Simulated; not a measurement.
Reactions of B2H6OSi (`B[SiH2]BO`).

Program: an electronic-structure code. Geometries: PBE0-D4/def2-TZVP. ΔE: electronic, gas phase. CCSD(T)/CBS is the MP2 limit (def2-TZVPP, def2-QZVPP) plus CCSD(T) − MP2 in def2-TZVPP, frozen cores. This one scheme is used for every species, atoms too. DFT in def2-TZVPP. Open shells (•) are unrestricted, without spin–orbit coupling. Spin–orbit coupling would lower the free atoms: a little for B, O, Si. Bonds to Ga are less sure, by a few kJ/mol each and by 10 to 20 or more in all where they break to atoms, as the def2 sets lack core-valence functions. Scalar relativity is left out up to krypton. Each species was taken in one conformer, which may not be the lowest.

```tsv
reaction	HF/CBS(def2) (eV)	B2PLYP (eV)	CCSD/CBS(def2) (eV)	ωB97M-V (eV)
`B[SiH2]BO` → 2 B• + 6 H• + O• + Si•	26.83	34.69	34.48	35.10
`B[SiH2]BO` → `BOB[SiH3]`	-1.56	-1.34	-1.32	-1.31
`B[SiH2]BO` + H₂ → `OB[SiH3]` + BH₃	-0.68	-0.38	-0.37	-0.34
`B[SiH2]BO` + `CC(N)=O` → `BNC(C)=O` + `OB[SiH3]`	-1.50	-1.43	-1.40	-1.42
`B[SiH2]BO` + HCl → `BCl` + `OB[SiH3]`	-1.31	-1.23	-1.16	-1.21
`B[SiH2]BO` + `[AlH3]` → `OB[SiH2][AlH2]` + BH₃	-0.28	-0.26	-0.27	-0.23
`B[SiH2]BO` + `OCF` → `B[SiH2]C(O)F` + `BO`	0.04	0.11	0.10	0.06
`B[SiH2]BO` + HCl → `B[SiH2]Cl` + `BO`	-1.42	-1.18	-1.18	-1.18
`B[SiH2]BO` + `C[SiH2][GaH2]` → `[BH2][GaH][SiH2]C` + `OB[SiH3]`	-0.08	-0.09	-0.12	-0.07
`B[SiH2]BO` + `C=O` → `O=C[SiH2]BO` + BH₃	-0.12	-0.15	-0.13	-0.19
```

Question: Give the CCSD(T)/CBS values in the same order. (Best estimate.)

Answer: Computed: 34.87, -1.29, -0.31, -1.40, -1.16, -0.27, 0.12, -1.14, -0.11, -0.15 eV.

Largest T1 diagnostic: 0.017, for `O=C[SiH2]BO`.

Wall times of runs on species here (2 to 12 atoms): PBE0-D4/def2-TZVPP single point (19 runs), 0.05 to 4.5 s each on 2 to 4 threads; CCSD(T)/def2-QZVPP single point (7 runs), 0.15 to 37 s each on 2 threads; MP2/def2-QZVPP single point (12 runs), 4.3 to 33 s each on 2 to 4 threads; PBE0-D4/def2-TZVP vibrational analysis (17 runs), 0.15 s to 3 min each on 2 to 4 threads. They ran on various AMD EPYC, Arm Neoverse and Intel Xeon processors (where recorded). Some hosts were shared, so the times are rough. The program was a development build.
